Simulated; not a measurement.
Born–Oppenheimer molecular dynamics of F3H5OSi2 (11 atoms, charge 0, multiplicity 1). It starts at the highest image of a converged band. Of that band: Neighbouring images differ by up to 1.8 eV, so the band resolves the path poorly. A vibrational analysis at the climbing image gives one clearly imaginary mode, 1332i cm⁻¹: a first-order saddle point.

Method: RKS B3LYP-D4/def2-SVP.

* ensemble: NVE (velocity Verlet)
* time step: 0.5 fs
* steps asked: 200
* starting velocities drawn for: 300 K
* seed: 10920

First frame:

```xyz
11
Properties=species:S:1:pos:R:3
Si -0.179 0.130 -0.073
H -0.179 0.696 1.512
F 1.155 -0.722 0.234
F 0.009 1.637 -0.613
F -0.602 -0.587 -1.485
O -1.746 -0.347 0.656
Si -3.144 -1.203 0.104
H -2.729 -2.575 -0.270
H -4.064 -1.212 1.268
H -3.720 -0.460 -1.040
H -1.195 0.210 1.496
```

**Question.** What does the run give?

**Answer.** The run went to its last step.

```yaml
steps_done: 200
time_covered: 100 fs
mean_temperature_over_the_second_half: 968 K
spread_of_the_potential_energy_over_the_second_half: 11.0 meV per atom
mean_potential_energy_of_the_second_half_above_the_start: -70.7 meV per atom
```

The conserved energy stayed within 0.054 meV per atom of its start (net change 0.0027 meV per atom), so the integration is sound. The kinetic energy rose, since the run started high on the potential surface and went downhill. It ends in pieces (F3HSi + H4OSi), so much of that is their flight and rotation, not heat. A run of 0.1 ps of so small a system gives no equilibrium averages. The orbitals stay closed-shell, which can raise the energy where a bond breaks towards radicals; this wasn't checked here.

**Question.** What happens to the structure?

**Answer.** Between its relaxed ends the band would form Si1–O6, H2–H11 and break Si1–H2, O6–H11. These pairs go: Si1–O6 1.79 → 3.82 Å, H2–H11 1.13 → 3.87 Å, Si1–H2 1.68 → 1.44 Å, O6–H11 1.15 → 0.96 Å. In the last frame they stand as before the step (other bonds may differ from the relaxed reactants and products). It ends as F3HSi + H4OSi. Pairs count as bonded within 1.25 times the sum of covalent radii (0.12 Å more for H–H). Another seed would give other details.

**Question.** How do temperature and energy run in time?

**Answer.** 
```
time (fs)  T (K)  potential energy less start (eV)  conserved less start (meV/atom)
        0    300                             0.000                             0.00
        3    247                             0.062                             0.04
        6    232                             0.079                             0.04
        9    273                             0.032                             0.04
       12    369                            -0.080                             0.03
       15    492                            -0.224                             0.00
       18    519                            -0.255                             0.02
       21    525                            -0.261                             0.00
       24    526                            -0.263                             0.05
       27    633                            -0.387                             0.02
       30    727                            -0.497                            -0.02
       33    721                            -0.489                             0.02
       36    700                            -0.465                             0.02
       39    678                            -0.440                             0.03
       42    737                            -0.509                             0.01
       45    780                            -0.558                             0.02
       48    802                            -0.584                             0.00
       51    782                            -0.561                             0.01
       54    739                            -0.510                             0.05
       57    812                            -0.595                             0.01
       60    900                            -0.697                             0.01
       63    967                            -0.776                             0.02
       66   1010                            -0.826                             0.01
       69   1016                            -0.833                             0.01
       72   1017                            -0.834                             0.02
       75   1023                            -0.840                             0.03
       78   1052                            -0.875                             0.01
       81   1089                            -0.918                             0.01
       84   1121                            -0.955                             0.01
       87   1070                            -0.895                             0.02
       90   1017                            -0.834                             0.00
       93    936                            -0.739                             0.05
       96    935                            -0.738                             0.02
       99    961                            -0.769                            -0.01
```

Time of the run: 5.4 min on 4 threads of Arm Neoverse V1, on a shared host, peak memory 0.28 GiB.
